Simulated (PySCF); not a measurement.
PySCF job for Si(H)(F)2(OEt) (C2H6F2OSi), SMILES CCO[SiH](F)F, B3LYP/def2-TZVP. Geometry optimised at ωB97X-D3(BJ)/def2-SVP. This is a generated structure with no PubChem entry under its InChIKey; it may be hypothetical. Other conformers were not sampled.

```python
import numpy as np
from pyscf import gto, scf, dft, lo
from pyscf.data import radii
from pyscf.prop.polarizability import rks as pol

mol = gto.M(
    atom='''
    Si    0.88880897    0.26904792    0.63207849
    F     1.77001764   -0.99972940    0.16006714
    F     1.36760873    1.48981047   -0.31094494
    O    -0.69789779   -0.03107810    0.41611630
    C    -1.31522217   -0.39320739   -0.81776202
    C    -2.80428390   -0.56464769   -0.59640100
    H     1.14691140    0.57982971    2.04144830
    H    -1.12030552    0.39258536   -1.56905082
    H    -0.86477920   -1.33043412   -1.18979374
    H    -3.24878315    0.37413102   -0.23247203
    H    -3.30188501   -0.84811229   -1.53691473
    H    -2.99290294   -1.34964511    0.15163208
    ''',
    basis='def2-TZVP',
    charge=0,
    spin=0,
    max_memory=1600,
    verbose=4,
)
mf = dft.RKS(mol, xc='b3lyp').density_fit(auxbasis='def2-universal-jkfit')
mf.grids.level = 3
mf.conv_tol = 1e-10
mf.max_cycle = 100
mf.kernel()
mf.analyze()

# [left out here: the lines that compute and print the populations, bond orders and multipoles]
```

Program output:

```
PySCF version 2.14.0

[INPUT] verbose = 4
[INPUT] num. atoms = 12
[INPUT] num. electrons = 58
[INPUT] charge = 0
[INPUT] spin (= nelec alpha-beta = 2S) = 0
[INPUT] symmetry False subgroup None
[INPUT] Mole.unit = angstrom
[INPUT] Symbol           X                Y                Z      unit          X                Y                Z       unit  Magmom
[INPUT]  1 Si     0.888808970000   0.269047920000   0.632078490000 AA    1.679605530357   0.508426883184   1.194455235329 Bohr   0.0
[INPUT]  2 F      1.770017640000  -0.999729400000   0.160067140000 AA    3.344848575249  -1.889214764676   0.302483056142 Bohr   0.0
[INPUT]  3 F      1.367608730000   1.489810470000  -0.310944940000 AA    2.584405945264   2.815333765810  -0.587600776419 Bohr   0.0
[INPUT]  4 O     -0.697897790000  -0.031078100000   0.416116300000 AA   -1.318835686039  -0.058729097472   0.786345842967 Bohr   0.0
[INPUT]  5 C     -1.315222170000  -0.393207390000  -0.817762020000 AA   -2.485409694256  -0.743054277255  -1.545346252871 Bohr   0.0
[INPUT]  6 C     -2.804283900000  -0.564647690000  -0.596401000000 AA   -5.299328546527  -1.067029490968  -1.127034550417 Bohr   0.0
[INPUT]  7 H      1.146911400000   0.579829710000   2.041448300000 AA    2.167348435141   1.095719350786   3.857778184459 Bohr   0.0
[INPUT]  8 H     -1.120305520000   0.392585360000  -1.569050820000 AA   -2.117070608638   0.741878810914  -2.965076325324 Bohr   0.0
[INPUT]  9 H     -0.864779200000  -1.330434120000  -1.189793740000 AA   -1.634195846220  -2.514156113577  -2.248384313322 Bohr   0.0
[INPUT] 10 H     -3.248783150000   0.374131020000  -0.232472030000 AA   -6.139310391602   0.707005162504  -0.439308468322 Bohr   0.0
[INPUT] 11 H     -3.301885010000  -0.848112290000  -1.536914730000 AA   -6.239658363707  -1.602699950978  -2.904347916510 Bohr   0.0
[INPUT] 12 H     -2.992902940000  -1.349645110000   0.151632080000 AA   -5.655766874006  -2.550459623258   0.286543102898 Bohr   0.0

nuclear repulsion = 328.803148838579
number of shells = 92
number of NR pGTOs = 341
number of NR cGTOs = 228
basis = def2-TZVP
ecp = {}


[settings echo left out]
init E= -644.917184863456
  HOMO = -0.363190550714706  LUMO = -0.0159741070351464  gap/eV = 9.44824
cycle= 1 E= -644.422858677126  delta_E= 0.494  |g|= 1.05  |ddm|= 2.62
  HOMO = -0.192230439631657  LUMO = 0.0379183095670646  gap/eV = 6.26267
cycle= 2 E= -644.113350956137  delta_E= 0.31  |g|= 1.74  |ddm|= 1.46
  HOMO = -0.325079196140252  LUMO = 0.0275661621915526  gap/eV = 9.59597
cycle= 3 E= -644.598768180527  delta_E= -0.485  |g|= 0.103  |ddm|= 0.999
  HOMO = -0.312687219034004  LUMO = 0.0275862115521809  gap/eV = 9.25931
cycle= 4 E= -644.5999516475  delta_E= -0.00118  |g|= 0.0719  |ddm|= 0.0891
  HOMO = -0.318254897468655  LUMO = 0.0280482142928589  gap/eV = 9.42339
cycle= 5 E= -644.600816451887  delta_E= -0.000865  |g|= 0.0149  |ddm|= 0.04
  HOMO = -0.3175381432649  LUMO = 0.0280954339070087  gap/eV = 9.40517
cycle= 6 E= -644.600848062495  delta_E= -3.16e-05  |g|= 0.00441  |ddm|= 0.00881
  HOMO = -0.317708057292456  LUMO = 0.0280737364667412  gap/eV = 9.40920
cycle= 7 E= -644.600852082443  delta_E= -4.02e-06  |g|= 0.000351  |ddm|= 0.00251
  HOMO = -0.317733921271028  LUMO = 0.0280730724436019  gap/eV = 9.40989
cycle= 8 E= -644.600852107226  delta_E= -2.48e-08  |g|= 0.00011  |ddm|= 0.000298
  HOMO = -0.317742151030018  LUMO = 0.028070144724247  gap/eV = 9.41003
cycle= 9 E= -644.600852109596  delta_E= -2.37e-09  |g|= 4.27e-05  |ddm|= 9.35e-05
  HOMO = -0.317737542620641  LUMO = 0.0280714711816687  gap/eV = 9.40994
cycle= 10 E= -644.60085211001  delta_E= -4.14e-10  |g|= 8.96e-06  |ddm|= 2.91e-05
  HOMO = -0.31773701083851  LUMO = 0.028071345867543  gap/eV = 9.40992
cycle= 11 E= -644.600852110029  delta_E= -1.86e-11  |g|= 3.74e-06  |ddm|= 7.19e-06
  HOMO = -0.31773725610341  LUMO = 0.0280713859281512  gap/eV = 9.40993
Extra cycle  E= -644.600852110025  delta_E= 3.75e-12  |g|= 5.63e-06  |ddm|= 4.4e-06
converged SCF energy = -644.600852110025
**** SCF Summaries ****
Total Energy =                        -644.600852110025130
Nuclear Repulsion Energy =             328.803148838579091
One-electron Energy =                -1544.780547292918754
Two-electron Energy =                  571.376546344314534
Two-electron Coulomb Energy =          635.129490527721600
DFT Exchange-Correlation Energy =      -63.752944183407081
HOMO-LUMO gap [eV] =                     9.409932447372803
**** MO energy ****
MO #1   energy= -66.1960239626781  occ= 2
MO #2   energy= -24.683427158949   occ= 2
MO #3   energy= -24.6833475010928  occ= 2
MO #4   energy= -19.1494253280629  occ= 2
MO #5   energy= -10.2425386470573  occ= 2
MO #6   energy= -10.1767545114532  occ= 2
MO #7   energy= -5.34736016771544  occ= 2
MO #8   energy= -3.70729035576422  occ= 2
MO #9   energy= -3.70662125025109  occ= 2
MO #10  energy= -3.70423510871903  occ= 2
MO #11  energy= -1.20474854187918  occ= 2
MO #12  energy= -1.1867016098907   occ= 2
MO #13  energy= -1.0373374173956   occ= 2
[...]
pop of  1 F 4dz^2         0.00020
pop of  1 F 4dxz          0.00016
pop of  1 F 4dx2-y2       0.00034
pop of  1 F 4f-3          0.00006
pop of  1 F 4f-2          0.00006
pop of  1 F 4f-1          0.00004
pop of  1 F 4f+0          0.00003
pop of  1 F 4f+1          0.00002
pop of  1 F 4f+2          0.00002
pop of  1 F 4f+3          0.00009
pop of  2 F 1s            1.99996
pop of  2 F 2s            1.84562
pop of  2 F 3s            0.00253
pop of  2 F 4s            0.00051
pop of  2 F 5s            0.00007
pop of  2 F 2px           1.91070
pop of  2 F 2py           1.84708
pop of  2 F 2pz           1.87946
pop of  2 F 3px           0.00138
pop of  2 F 3py           0.00098
pop of  2 F 3pz           0.00189
pop of  2 F 4px           0.00030
pop of  2 F 4py           0.00094
pop of  2 F 4pz           0.00058
pop of  2 F 3dxy          0.00165
pop of  2 F 3dyz          0.00315
pop of  2 F 3dz^2         0.00130
pop of  2 F 3dxz          0.00105
pop of  2 F 3dx2-y2       0.00174
pop of  2 F 4dxy          0.00028
pop of  2 F 4dyz          0.00058
pop of  2 F 4dz^2         0.00021
pop of  2 F 4dxz          0.00018
pop of  2 F 4dx2-y2       0.00030
pop of  2 F 4f-3          0.00003
pop of  2 F 4f-2          0.00006
pop of  2 F 4f-1          0.00006
pop of  2 F 4f+0          0.00004
pop of  2 F 4f+1          0.00001
pop of  2 F 4f+2          0.00007
pop of  2 F 4f+3          0.00004
pop of  3 O 1s            1.99994
pop of  3 O 2s            1.61398
pop of  3 O 3s            0.00293
pop of  3 O 4s            0.00102
pop of  3 O 5s            0.00011
pop of  3 O 2px           1.61912
pop of  3 O 2py           1.81112
pop of  3 O 2pz           1.54832
pop of  3 O 3px           0.00330
pop of  3 O 3py           0.00504
pop of  3 O 3pz           0.00375
pop of  3 O 4px           0.00193
pop of  3 O 4py           0.00045
pop of  3 O 4pz           0.00024
pop of  3 O 3dxy          0.00195
pop of  3 O 3dyz          0.00082
pop of  3 O 3dz^2         0.00248
pop of  3 O 3dxz          0.00175
pop of  3 O 3dx2-y2       0.00356
pop of  3 O 4dxy          0.00035
pop of  3 O 4dyz          0.00005
pop of  3 O 4dz^2         0.00018
pop of  3 O 4dxz          0.00019
pop of  3 O 4dx2-y2       0.00056
pop of  3 O 4f-3          0.00024
pop of  3 O 4f-2          0.00013
pop of  3 O 4f-1          0.00007
pop of  3 O 4f+0          0.00007
pop of  3 O 4f+1          0.00027
pop of  3 O 4f+2          0.00018
pop of  3 O 4f+3          0.00028
pop of  4 C 1s            1.99989
pop of  4 C 2s            0.99253
pop of  4 C 3s            0.00290
pop of  4 C 4s            0.00064
pop of  4 C 5s            0.00007
pop of  4 C 2px           0.99609
pop of  4 C 2py           1.10499
pop of  4 C 2pz           0.84495
pop of  4 C 3px           0.00304
pop of  4 C 3py           0.00377
pop of  4 C 3pz           0.00496
pop of  4 C 4px           0.00078
pop of  4 C 4py           0.00043
pop of  4 C 4pz           0.00056
pop of  4 C 3dxy          0.00137
pop of  4 C 3dyz          0.00270
pop of  4 C 3dz^2         0.00228
pop of  4 C 3dxz          0.00147
pop of  4 C 3dx2-y2       0.00178
pop of  4 C 4dxy          0.00027
pop of  4 C 4dyz          0.00011
pop of  4 C 4dz^2         0.00020
pop of  4 C 4dxz          0.00021
pop of  4 C 4dx2-y2       0.00025
pop of  4 C 4f-3          0.00007
pop of  4 C 4f-2          0.00010
pop of  4 C 4f-1          0.00040
pop of  4 C 4f+0          0.00016
pop of  4 C 4f+1          0.00029
pop of  4 C 4f+2          0.00061
pop of  4 C 4f+3          0.00054
pop of  5 C 1s            1.99988
pop of  5 C 2s            1.02990
pop of  5 C 3s            0.00247
pop of  5 C 4s            0.00092
pop of  5 C 5s            0.00003
pop of  5 C 2px           1.01923
pop of  5 C 2py           1.12946
pop of  5 C 2pz           1.12222
pop of  5 C 3px           0.00350
pop of  5 C 3py           0.00230
pop of  5 C 3pz           0.00298
pop of  5 C 4px           0.00038
pop of  5 C 4py           0.00025
pop of  5 C 4pz           0.00016
pop of  5 C 3dxy          0.00038
pop of  5 C 3dyz          0.00127
pop of  5 C 3dz^2         0.00121
pop of  5 C 3dxz          0.00052
pop of  5 C 3dx2-y2       0.00131
pop of  5 C 4dxy          0.00028
pop of  5 C 4dyz          0.00019
pop of  5 C 4dz^2         0.00006
pop of  5 C 4dxz          0.00037
pop of  5 C 4dx2-y2       0.00012
pop of  5 C 4f-3          0.00004
pop of  5 C 4f-2          0.00016
pop of  5 C 4f-1          0.00046
pop of  5 C 4f+0          0.00018
pop of  5 C 4f+1          0.00043
pop of  5 C 4f+2          0.00059
pop of  5 C 4f+3          0.00059
pop of  6 H 1s            1.10979
pop of  6 H 2s            0.00518
pop of  6 H 3s            0.00101
pop of  6 H 2px           0.00041
pop of  6 H 2py           0.00049
pop of  6 H 2pz           0.00564
pop of  7 H 1s            0.88983
pop of  7 H 2s            0.00475
pop of  7 H 3s            0.00279
pop of  7 H 2px           0.00017
pop of  7 H 2py           0.00054
pop of  7 H 2pz           0.00047
pop of  8 H 1s            0.88937
pop of  8 H 2s            0.00476
pop of  8 H 3s            0.00280
pop of  8 H 2px           0.00030
pop of  8 H 2py           0.00067
pop of  8 H 2pz           0.00020
pop of  9 H 1s            0.87745
pop of  9 H 2s            0.00436
pop of  9 H 3s            0.00249
pop of  9 H 2px           0.00015
pop of  9 H 2py           0.00047
pop of  9 H 2pz           0.00011
pop of  10 H 1s           0.87883
pop of  10 H 2s           0.00385
pop of  10 H 3s           0.00234
pop of  10 H 2px          0.00024
pop of  10 H 2py          0.00007
pop of  10 H 2pz          0.00048
pop of  11 H 1s           0.87740
pop of  11 H 2s           0.00436
pop of  11 H 3s           0.00249
pop of  11 H 2px          0.00006
pop of  11 H 2py          0.00033
pop of  11 H 2pz          0.00035
 [note: PySCF takes these on meta-Lowdin orbitals]
 ** Mulliken atomic charges  **
charge of    0Si =      1.49531
charge of    1F =     -0.50288
charge of    2F =     -0.50278
charge of    3O =     -0.62437
charge of    4C =      0.03159
charge of    5C =     -0.32186
charge of    6H =     -0.12252
charge of    7H =      0.10145
charge of    8H =      0.10189
charge of    9H =      0.11496
charge of   10H =      0.11419
charge of   11H =      0.11501
Dipole moment(X, Y, Z, Debye): -1.60143, -0.30155, -0.06957
Mulliken charges [ 0.8335 -0.3232 -0.3227 -0.3442 -0.02   -0.3047 -0.0541  0.1031  0.1036
  0.1117  0.1054  0.1117] spin [0. 0. 0. 0. 0. 0. 0. 0. 0. 0. 0. 0.]
lowdin charges [-0.0253  0.0016  0.0016  0.0936 -0.335  -0.3072 -0.0465  0.1237  0.1238
  0.1226  0.1244  0.1227] spin [0. 0. 0. 0. 0. 0. 0. 0. 0. 0. 0. 0.]
meta_lowdin charges [ 1.4953 -0.5029 -0.5028 -0.6244  0.0316 -0.3219 -0.1225  0.1014  0.1019
  0.115   0.1142  0.115 ] spin [0. 0. 0. 0. 0. 0. 0. 0. 0. 0. 0. 0.]
IAO charges [ 1.639  -0.5361 -0.536  -0.658  -0.0287 -0.4078 -0.1648  0.13    0.1305
  0.1447  0.1425  0.1448] spin [0. 0. 0. 0. 0. 0. 0. 0. 0. 0. 0. 0.]
bond order Si1-F2: Mayer 1.094, Wiberg (Lowdin) 1.702
bond order Si1-F3: Mayer 1.095, Wiberg (Lowdin) 1.703
bond order Si1-O4: Mayer 1.241, Wiberg (Lowdin) 1.626
bond order Si1-C5: Mayer 0.054, Wiberg (Lowdin) 0.193
bond order O4-C5: Mayer 0.907, Wiberg (Lowdin) 1.415
bond order O4-C6: Mayer -0.020, Wiberg (Lowdin) 0.119
bond order C5-C6: Mayer 0.992, Wiberg (Lowdin) 1.331
bond order Si1-H7: Mayer 0.960, Wiberg (Lowdin) 0.926
bond order C5-H8: Mayer 0.961, Wiberg (Lowdin) 0.878
bond order C5-H9: Mayer 0.961, Wiberg (Lowdin) 0.878
bond order C6-H10: Mayer 0.971, Wiberg (Lowdin) 0.905
bond order C6-H11: Mayer 0.963, Wiberg (Lowdin) 0.901
bond order C6-H12: Mayer 0.971, Wiberg (Lowdin) 0.905
dipole / D [-1.6014 -0.3015 -0.0696] traceless quadrupole (Buckingham) / D A [[-0.658   1.4733  5.2375]
 [ 1.4733 -2.6164  2.1072]
 [ 5.2375  2.1072  3.2744]]
ESP charges [ 0.7567 -0.2787 -0.2772 -0.4339  0.3594 -0.5192 -0.0606  0.016   0.0168
  0.1481  0.1255  0.1472]
Isotropic polarizability 50.63643415
Polarizability anisotropy 9.0547395856
 [note: both in bohr^3. PySCF forms this anisotropy from the diagonal elements alone (xx 56.36, yy 46.10, zz 49.45). The off-diagonal ones are not small in this frame (xy 2.70, xz 4.60, yz 1.60), so the true, rotation-invariant anisotropy is larger]
```

The calculation finished and met its thresholds.

Cost: very roughly 90 core-seconds.
